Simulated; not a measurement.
C17H40Si17⁻, a nanocrystal cut from wurtzite SiC (hydrogen-capped). The state is a doublet with charge -1. Geometry PBE-D4/def2-SVP, that of the neutral singlet; atoms count from 1.

Cartesian coordinates in Å:
```
C 4.103 1.544 0.369
Si 3.992 0.159 1.649
Si 3.229 -1.947 -0.488
C 2.676 -1.112 1.139
Si 2.553 -2.439 2.493
C 1.204 -3.690 2.069
Si 2.430 2.354 0.011
C 1.804 3.229 1.582
Si 1.705 0.202 -2.148
C 1.922 -1.658 -1.826
C 1.152 1.041 -0.527
Si 0.982 -0.266 0.857
Si 0.185 2.459 2.187
C 0.378 0.588 2.457
Si 0.258 -2.409 -1.300
C -0.299 -1.579 0.323
Si -0.469 -2.880 1.711
Si -1.267 -0.163 3.038
C -1.109 -2.032 3.291
Si 0.191 2.375 -3.789
C 0.400 0.509 -3.491
C -0.369 3.184 -2.160
Si -0.543 1.888 -0.789
C -1.127 2.700 0.840
Si -1.246 -0.268 -2.951
C -1.062 -2.131 -2.633
C -1.815 0.571 -1.336
Si -1.989 -0.723 0.059
Si -2.805 1.997 1.367
C -2.542 0.146 1.669
Si -2.721 -2.881 -2.082
C -3.256 -2.030 -0.467
Si -3.497 1.410 -1.622
C -4.077 2.252 -0.017
H 4.806 2.325 0.729
H 4.525 1.133 -0.573
H 5.321 -0.536 1.815
H 3.632 0.752 2.991
H 4.559 -1.390 -0.937
H 3.430 -3.428 -0.274
H 3.892 -3.115 2.653
H 2.227 -1.786 3.815
H 1.526 -4.284 1.187
H 1.081 -4.402 2.914
H 2.597 3.354 -1.108
H 2.576 3.172 2.379
H 1.627 4.307 1.378
H 3.026 0.778 -2.605
H 2.261 -2.150 -2.765
H -0.260 3.113 3.474
H 1.135 0.430 3.258
H 0.437 -3.896 -1.087
H -1.443 -3.943 1.261
H -1.703 0.506 4.321
H -0.425 -2.247 4.139
H -2.107 -2.435 3.568
H 1.501 2.963 -4.249
H -0.832 2.604 -4.873
H 0.737 0.024 -4.434
H 0.368 3.952 -1.845
H -1.341 3.699 -2.305
H -1.238 3.793 0.658
H -2.281 -0.046 -4.031
H -0.731 -2.627 -3.573
H -3.281 2.672 2.632
H -3.508 -0.305 1.989
H -2.559 -4.365 -1.871
H -3.755 -2.671 -3.160
H -3.361 -2.783 0.342
H -4.247 -1.549 -0.600
H -3.378 2.419 -2.737
H -4.505 0.383 -2.076
H -4.226 3.340 -0.186
H -5.057 1.838 0.301
```

Single mean-field runs in def2-SVP are fitted with def2-universal-jkfit. The highest occupied level of the charge -1 doublet lies above zero (up to 1.88 eV). By energy differences it is unbound by 0.83 eV (vertical, against the charge 0 singlet, at PBE0-D4/def2-SVP) and held by the finite basis.

Question: Estimate the Mulliken populations of the heavy atoms from the PBE0/def2-SVP orbitals of the program.

Answer: 
```tsv
atom	charge (e)	spin (α − β)
C1	-0.45	-0.01
Si2	0.45	0.03
Si3	0.49	0.07
C4	-0.88	-0.01
Si5	0.45	0.03
C6	-0.45	-0.01
Si7	0.51	0.04
C8	-0.44	0.00
Si9	0.60	0.02
C10	-0.63	0.00
C11	-0.80	-0.06
Si12	0.60	0.28
Si13	0.55	0.01
C14	-0.56	-0.03
Si15	0.60	0.02
C16	-0.80	-0.06
Si17	0.51	0.04
Si18	0.55	0.01
C19	-0.44	0.00
Si20	0.48	0.02
C21	-0.65	0.00
C22	-0.38	-0.01
Si23	0.53	0.24
C24	-0.58	-0.02
Si25	0.61	0.04
C26	-0.65	0.00
C27	-0.84	-0.07
Si28	0.53	0.24
Si29	0.55	0.00
C30	-0.58	-0.02
Si31	0.48	0.02
C32	-0.38	-0.01
Si33	0.44	0.06
C34	-0.46	0.00
```
Mulliken values depend strongly on the basis.

Question: Where does the spin sit?

Answer: Summed by element: C -0.32, Si 1.18, H 0.14, of 1 unpaired in all. Largest on single atoms: Si12 0.28, Si23 0.24, Si28 0.24.

Question: And the Mayer bond orders between heavy atoms (over 0.3, the first 40 of 48)?

Answer: C1–Si2 0.98 (1.89 Å); C1–Si7 0.97 (1.89 Å); Si2–C4 0.90 (1.90 Å); Si3–C4 0.90 (1.91 Å); Si3–C10 0.92 (1.89 Å); C4–Si5 0.90 (1.90 Å); C4–Si12 0.75 (1.91 Å); Si5–C6 0.98 (1.89 Å); C6–Si17 0.97 (1.89 Å); Si7–C8 0.97 (1.90 Å); Si7–C11 0.92 (1.91 Å); C8–Si13 0.96 (1.89 Å); Si9–C10 0.92 (1.90 Å); Si9–C11 0.95 (1.91 Å); Si9–C21 0.93 (1.90 Å); C10–Si15 0.92 (1.90 Å); C11–Si12 0.88 (1.91 Å); C11–Si23 0.86 (1.91 Å); Si12–C14 1.01 (1.91 Å); Si12–C16 0.88 (1.91 Å); Si13–C14 0.94 (1.90 Å); Si13–C24 0.94 (1.90 Å); C14–Si18 0.94 (1.90 Å); Si15–C16 0.95 (1.91 Å); Si15–C26 0.93 (1.90 Å); C16–Si17 0.92 (1.91 Å); C16–Si28 0.86 (1.91 Å); Si17–C19 0.97 (1.90 Å); Si18–C19 0.96 (1.89 Å); Si18–C30 0.94 (1.90 Å); Si20–C21 0.94 (1.90 Å); Si20–C22 0.97 (1.90 Å); C21–Si25 0.92 (1.90 Å); C22–Si23 0.96 (1.89 Å); Si23–C24 0.96 (1.91 Å); Si23–C27 0.85 (1.91 Å); C24–Si29 0.95 (1.89 Å); Si25–C26 0.92 (1.90 Å); Si25–C27 0.94 (1.91 Å); C26–Si31 0.94 (1.90 Å).
